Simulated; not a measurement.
Calculated with an electronic-structure code (gas phase, PBE0-D4/def2-TZVP geometries, no zero-point term in ΔE). CCSD(T)/CBS adds triple-zeta CCSD(T) − MP2 to the extrapolated MP2 energy (def2 sets, frozen cores). DFT in def2-TZVPP. B3LYP here is the variant with VWN-RPA as its local correlation; programs differ in this. Elements past krypton have def2 core potentials. For Te outer-core shells are correlated without core-valence functions, which leaves a few kJ/mol of doubt a bond. One conformer a species, not always the lowest.

`C=N[SiH2][TeH]` + `[SiH3][SiH2]CCl` → `[SiH3][SiH2]C[TeH]` + `C=N[SiH2]Cl`  (redistribution)

`C=N[SiH2][TeH]`:

Z-matrix (Å, degrees):
```
Si
N 1 1.736
Te 1 2.508 2 116.0
H 1 1.482 2 107.6 3 117.9
H 1 1.481 2 107.2 3 -122.5
C 2 1.256 1 127.0 3 0.2
H 3 1.658 1 91.3 2 -78.1
H 6 1.101 2 123.7 1 -0.0
H 6 1.096 2 120.0 1 -179.9
```

`[SiH3][SiH2]CCl`:

Cartesian coordinates in Å:
```
Si 1.825 -0.089 0.454
Si -0.348 -0.758 -0.116
C -1.446 0.763 -0.334
Cl -3.108 0.276 -0.769
H 2.702 -1.277 0.636
H 2.400 0.768 -0.618
H 1.810 0.692 1.721
H -0.331 -1.524 -1.389
H -0.919 -1.612 0.958
H -1.507 1.348 0.584
H -1.078 1.413 -1.129
```

`[SiH3][SiH2]C[TeH]`:

Cartesian coordinates in Å:
```
Si -1.803 -0.124 -0.614
Si 0.330 -0.944 -0.095
C 1.182 0.206 1.120
Te 1.257 2.204 0.334
H -2.391 0.519 0.594
H -2.686 -1.253 -1.020
H -1.770 0.864 -1.722
H 1.160 -1.041 -1.328
H 0.227 -2.314 0.489
H 2.189 -0.112 1.389
H 0.588 0.292 2.033
H 1.718 1.704 -1.179
```

`C=N[SiH2]Cl`:

Cartesian coordinates in Å:
```
C -0.286 -1.254 -0.834
N -0.792 -0.219 -0.333
Si -0.008 0.996 0.603
Cl 2.005 0.629 0.888
H 0.774 -1.528 -0.733
H -0.909 -1.946 -1.411
H -0.134 2.282 -0.114
H -0.651 1.039 1.933
```

(1) Is it downhill or uphill in electronic energy at CCSD(T)/CBS, and by how much? (Estimate.)

(2) What do these levels give: PBE0-D4, B3LYP-D4, ωB97M-V, PBE, HF/def2-TZVPP, MP2/def2-TZVPP, SCS-MP2/def2-TZVPP, CCSD(T)/def2-TZVPP, HF/def2-QZVPP, MP2/def2-QZVPP, SCS-MP2/def2-QZVPP, MP2/CBS(def2)? (Best estimate.)

Largest T1 diagnostic among the species: 0.013.

Results:

(1) Computed: Downhill: ΔE = -87.6 kJ/mol.

(2) The program gave: PBE0-D4 -76.5, B3LYP-D4 -80.8, ωB97M-V -85.2, PBE -69.2, HF/def2-TZVPP -81.3, MP2/def2-TZVPP -91.7, SCS-MP2/def2-TZVPP -89.8, CCSD(T)/def2-TZVPP -86.8, HF/def2-QZVPP -82.0, MP2/def2-QZVPP -92.3, SCS-MP2/def2-QZVPP -90.3, MP2/CBS(def2) -92.4 kJ/mol.

The D4 term adds −6.0 kJ/mol with B3LYP and −3.1 kJ/mol with PBE0; it sums over pairs of atoms, weighted by their polarisabilities, and B3LYP, whose exchange is more repulsive, gets the larger term. From PBE to PBE0 (25 % exact exchange), in def2-TZVPP and without D4, ΔE moves by −4.2 kJ/mol. In def2-TZVPP, CCSD(T) changes the Hartree–Fock value by −5.5 kJ/mol (the triples alone add −0.2 kJ/mol) and MP2 changes it by −10.4 kJ/mol.

Wall-clock times of runs on species here (8 to 12 atoms): PBE0-D4/def2-TZVPP single point (4 runs), 2.9 to 4.4 s each on 2 to 4 threads; B3LYP-D4/def2-TZVPP single point (4 runs), 4.5 to 6 s each on 2 to 4 threads; wB97M-V/def2-TZVPP single point (4 runs), 11 to 14 s each on 2 to 4 threads; MP2/def2-QZVPP single point (4 runs), 18 to 26 s each on 2 to 4 threads; CCSD(T)/def2-TZVPP single point (4 runs), 70 s to 3.8 min each on 2 to 4 threads; PBE0-D4/def2-TZVP vibrational analysis, 2 min on 2 threads. They ran on various AMD EPYC, Arm Neoverse and Intel Xeon processors. The hosts were shared with other jobs. The program was a development build.
